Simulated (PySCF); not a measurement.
## At⁷¹⁺ (astatine, charge +71): Hartree-Fock from Schrödinger to Dirac-Coulomb-Breit

Occupied: 1s1/2, 2s1/2, 2p1/2, 2p3/2, 3s1/2, 3p1/2. Hartree-Fock calculated with PySCF 2.14 in an uncontracted even-tempered set (19 s from 12 bohr⁻², ratio 2.3; 16 p from 14 bohr⁻², ratio 2.3), Gaussian nucleus throughout. NR is non-relativistic, sf-X2C the spin-free one-electron X2C Hamiltonian, X2C adds the bare one-electron spin-orbit term, X2C-SNSO screens it by Boettger's factors, DC is four-component Dirac-Coulomb, and the Gaunt and Breit terms are added at first order (total energies over the DC spinors, levels after relaxing the spinors in that mean field). QED terms are absent. Levels marked empty are virtual spinors of this ion; the basis has s and p functions only, so 3d, which can lie below the n = 4 levels, is absent.

```json
{"Hamiltonian": "X2C", "E (hartree)": "-16544.0742"}
{"Hamiltonian": "X2C-SNSO", "E (hartree)": "-16540.8694"}
{"Hamiltonian": "DC", "E (hartree)": "-16550.8269"}
{"Hamiltonian": "DC+Gaunt", "E (hartree)": "-16525.9183"}
{"Hamiltonian": "DC+Breit", "E (hartree)": "-16528.1223"}
```

| level (eV) | X2C | X2C-SNSO | DC | DC+Gaunt | DC+Breit |
| --- | --- | --- | --- | --- | --- |
| 1s1/2 | -102644.9 | -102648.0 | -102785.1 | -102393.2 | -102419.6 |
| 2s1/2 | -23707.4 | -23708.5 | -23730.0 | -23684.4 | -23688.2 |
| 2p1/2 | -23146.3 | -23087.5 | -23104.6 | -23027.9 | -23035.1 |
| 2p3/2 | -20384.5 | -20401.3 | -20415.6 | -20368.2 | -20375.2 |
| 3s1/2 | -9552.1 | -9552.4 | -9557.7 | -9546.1 | -9547.5 |
| 3p1/2 | -9355.8 | -9340.4 | -9345.1 | -9325.2 | -9327.6 |
| 3p3/2 (empty) | -8477.0 | -8481.6 | -8484.7 | -8472.7 | -8475.1 |
| 4s1/2 (empty) | -5009.2 | -5009.3 | -5011.3 | -5006.8 | -5007.5 |

**Question.** How large are the two-electron picture-change error of X2C and the Breit correction in the total energy?

**Answer.** X2C-1e lies 6.7527 hartree above Dirac-Coulomb; Gaunt adds 24.9086 and the full Breit term 22.7045 hartree.

```tsv
interval (eV)	X2C	X2C-SNSO	DC	DC+Gaunt	DC+Breit
2p3/2 − 2p1/2	2762	2686	2689	2660	2660
```

Weight of the small component: 1s1/2 0.106, 2s1/2 0.0252, 2p1/2 0.0252, 2p3/2 0.0220, 3s1/2 0.00984, 3p1/2 0.00974, 3p3/2 0.00886, 4s1/2 0.00499.

Koopmans' value for the highest occupied level at DC+Breit: 9327.6 eV, against an ionisation energy of 9330 ± 60 eV (theoretical estimate listed by NIST; NIST Atomic Spectra Database, ionization energies); the former lacks relaxation, correlation, QED and recoil.

The whole ladder took 230 s of wall time on 1 thread of Neoverse-N1 (shared host), launched as `OMP_NUM_THREADS=1 python relrun2.py TASK.json OUT` (a driver that calls PySCF for each Hamiltonian).
